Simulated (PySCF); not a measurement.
## Does the structure fit the spectrum?

A compound C₇H₁₂O₂ gives the data below (simulated from a calculation) and was assigned the structure `C=C(C)COC(=O)CC`.

¹³C{¹H} NMR (computed): δ 171.1 (C), 144.5 (C), 135.6 (CH2), 66.8 (CH), 24.5 (CH3, 2C), 21.6 (CH3).

¹H NMR (300 MHz, computed): δ 6.78 (br s, 1H), 5.93 (br s, 1H), 5.86 (sept, 1H), 2.05 (s, 3H), 1.27 (d, 6H).

Computed data (PySCF 2.14.0 with density-fitted response routines): geometry from GFN2-xTB, σ from GIAO-PBE0/pcSseg-1. Rapidly exchanging positions averaged, a single conformation, no relativistic terms, in vacuum.

Shifts are taken against calculated references (same method and geometry level): ¹H (σ = 31.72 ppm) and ¹³C (σ = 186.93 ppm) against TMS.

Problem. Compare with the shifts computed for the proposed structure, pairing carbons in order of shift.

Solution. Mapped SMILES: `[CH2:1]=[C:2]([CH3:3])[CH2:4][O:5][C:6](=[O:7])[CH2:8][CH3:9]` (H(Xn): hydrogen on atom n).

```csv
atom,computed for proposal,given list,difference
C6,180.2,171.1,+9.1
C2,150.4,144.5,+5.9
C1,121.9,135.6,-13.7
C4,73.3,66.8,+6.5
C8,30.6,24.5,+6.1
C3,23.2,24.5,-1.3
C9,10.6,21.6,-11.0
```

The rms difference is 8.5 ppm and the largest -13.7 ppm at C1 (terminal =CH2 carbon). The proposal also would give 7 carbon signals, not 6. The carbon types in order of shift don't match either: C, C, CH2, CH2, CH2, CH3, CH3 for the proposal against C, C, CH2, CH, CH3, CH3, CH3 in the data. The proposal doesn't fit.

Problem. Which isomer fits?

Solution. `C=C(C)C(=O)OC(C)C`.

Carbon types of the structure: 2 × C, 1 × CH, 1 × CH2, 3 × CH3, which accounts for all hydrogens. δC 171.1: ester carbonyl carbon; it is a carbonyl in resonance with an O or N lone pair, the region of acids, esters and amides. δC 144.5: α carbon of a C=C–C=O unit; an sp2 carbon of a C=C bond. δC 135.6: β carbon of a C=C–C=O unit; conjugation with the carbonyl draws π density from the β position. δC 66.8: sp3 CH bonded to O; the inductive effect lowers its shielding.

Other isomers checked: CC/C=C(/C)CC(=O)O (rms 11.0 ppm); C=C(OC)C(=O)CCC (rms 23.0 ppm).

The data come from this structure; uniqueness wasn't tested.

Shifts are as computed. Against solution values, carbons near 30 ppm lie about +3 ppm off and those near 130 ppm about +5 ppm. Of 1211 compounds with measured shifts, 218 miss one by over three times the rms of a fit or turn the order of signals round; such compounds aren't used in these exercises. Multiplicities follow the n + 1 count of equivalent neighbours, as no J values were calculated; m marks all less simple cases, F and P coupling included.

Run times: 4 timed runs behind this (PBE0/pcSseg-1 NMR shielding; inputs of 21 atoms) took 34 to 90 s of wall time each, on one thread of Arm Neoverse V2 or Intel Xeon at 2.7 GHz (where recorded). Some hosts were shared with other jobs.
